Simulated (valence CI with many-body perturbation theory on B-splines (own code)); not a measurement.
## Th⁷⁵⁺: fill in the table

Computed by configuration interaction combined with many-body perturbation theory (CI+MBPT): five valence electrons over a frozen Dirac-Fock core [Ne], radial functions for each j: 9 s, 9 p, 8 d, 6 f, 3 g, 1 h, with the one-electron correlation potential Σ1 (screened to all orders), the two-electron term Σ2, the three-electron term Σ3, Breit, model QED; selected single and double excitations, second order for the rest (own B-spline code, finite nucleus).

The last digits are not significant, and no measured levels were compared; by estimate large intervals hold to a few tenths of a per cent, small ones and those within an open d or f shell to about a per cent. Among the levels kept, up to 620 cm⁻¹ of a level comes from second order outside the variational space, and about a tenth of that is noise between levels of different J, which matters for small intervals.

```
                             Level   E (Ry)
        (3s^2 3p1/2^2 3p3/2) J=3/2    0.000
        (3s^2 3p1/2^2 3d3/2) J=3/2   21.759
        (3s^2 3p1/2^2 3d5/2) J=5/2   37.854
        (3s^2 3p1/2 3p3/2^2) J=3/2   66.829
        (3s^2 3p1/2 3p3/2^2) J=5/2   67.873
        (3s^2 3p1/2 3p3/2^2) J=1/2   69.352
        (3s 3p1/2^2 3p3/2^2) J=5/2        ?
        (3s 3p1/2^2 3p3/2^2) J=3/2   87.007
        (3s 3p1/2^2 3p3/2^2) J=1/2        ?
(3s^2 3p1/2 3p3/2 3d3/2) J=5/2 [a]   88.248
(3s^2 3p1/2 3p3/2 3d3/2) J=1/2 [a]   88.628
(3s^2 3p1/2 3p3/2 3d3/2) J=3/2 [a]        ?
    (3s^2 3p1/2 3p3/2 3d3/2) J=7/2        ?
(3s^2 3p1/2 3p3/2 3d3/2) J=5/2 [b]   92.333
(3s^2 3p1/2 3p3/2 3d3/2) J=1/2 [b]   93.551
(3s^2 3p1/2 3p3/2 3d3/2) J=3/2 [b]   93.831
(3s^2 3p1/2 3p3/2 3d5/2) J=7/2 [a]        ?
    (3s^2 3p1/2 3p3/2 3d5/2) J=9/2  104.201
(3s^2 3p1/2 3p3/2 3d5/2) J=3/2 [a]  104.341
(3s^2 3p1/2 3p3/2 3d5/2) J=5/2 [a]        ?
```

Levels are named by their leading jj configuration (3d3/2^4 stands for four electrons in 3d with j = 3/2), which in mixed levels can hold well under half, so a name can repeat and another be missing. Letters in brackets count levels of one name in rising energy.

Task: The levels stand in rising order. What does the calculation give for the missing energies?

Result: (3s 3p1/2^2 3p3/2^2) J=5/2 84.621; (3s 3p1/2^2 3p3/2^2) J=1/2 87.515; (3s^2 3p1/2 3p3/2 3d3/2) J=3/2 [a] 88.750; (3s^2 3p1/2 3p3/2 3d3/2) J=7/2 89.363; (3s^2 3p1/2 3p3/2 3d5/2) J=7/2 [a] 103.038; (3s^2 3p1/2 3p3/2 3d5/2) J=5/2 [a] 104.661.

Run time: the calculation behind this took 3 min of wall time on one thread of Arm Neoverse V1. The host was shared with other jobs, which can slow a run.
